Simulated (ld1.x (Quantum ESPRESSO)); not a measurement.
# Pseudopotential generation for O: RRKJ, LDA (PZ), non-relativistic.

Input for ld1.x (Quantum ESPRESSO) 7.5:

```
&input
   title='O', zed=8., rel=0, dft='PZ', iswitch=3,
   config='[He] 2s1.75 2p4.25',
   nld=2, rlderiv=1.35, eminld=-4.0, emaxld=5.0, deld=0.02
 /
 &inputp
   pseudotype=2, tm=.false., lloc=-1, rcloc=0.50,
   nlcc=.false.,
   file_pseudopw='O.UPF', file_wfcaegen='ae.wfc', file_wfcncgen='nc.wfc', file_beta='beta', file_chi='chi'
 /
2
2S  1  0   1.75   0.00  0.60  0.60  0.0
2P  2  1   4.25   0.00  1.25  1.25  0.0
 &test
   configts(1)='2s1.75 2p4.25'
 /
```

Command:

```bash
ld1.x < O.in > O.out
```

The program printed (shortened: banner, matrices, multipoles, cross overlaps and the repeated all-electron block are left out):

```
[... start of the log left out ...]

     final scf error:  9.2E-15 reached in  26 iterations

     Etot =    -148.672071 Ry,     -74.336036 Ha,   -2022.786575 eV

     Ekin =     147.959592 Ry,      73.979796 Ha,    2013.092807 eV
     Encl =    -353.703943 Ry,    -176.851972 Ha,   -4812.387312 eV
     Eh   =      72.572085 Ry,      36.286043 Ha,     987.393519 eV
     Exc  =     -15.499805 Ry,      -7.749902 Ha,    -210.885590 eV

     normalization and overlap integrals

     s(1S/1S) =  1.000000  <r> =   0.2008  <r2> =    0.0545  r(max) =   0.1298
     s(2S/2S) =  1.000000  <r> =   1.1480  <r2> =    1.6061  r(max) =   0.8786
     s(2P/2P) =  1.000000  <r> =   1.2629  <r2> =    2.1243  r(max) =   0.8151

     ------------------------ End of All-electron run ------------------------

     --------------------- Generating NC pseudopotential ---------------------

      Generating local potential from pseudized AE potential:
      Matching radius rcloc =   0.5000

      Local pseudo, rcloc= 0.494 Estimated cut-off energy=    96.09 Ry
     Message from routine compute phi:
     negative determinant

      ld=   1.626379 f2ae  6.679227 faenor  0.112714
           0        1096        1095   99.043431734432758

 %%%%%%%%%%%%%%%%%%%%%%%%%%%%%%%%%%%%%%%%%%%%%%%%%%%%%%%%%%%%%%%%%%%%%%%%%%%%%%
     Error in routine compute_chi (1):
     n is too large
 %%%%%%%%%%%%%%%%%%%%%%%%%%%%%%%%%%%%%%%%%%%%%%%%%%%%%%%%%%%%%%%%%%%%%%%%%%%%%%

     stopping ...
```

The run stopped because the Bessel-function wave could not be built (negative determinant in compute_phi), and the routine for χ then failed on it.

The run took about 0.06 s on one core of a shared server CPU.
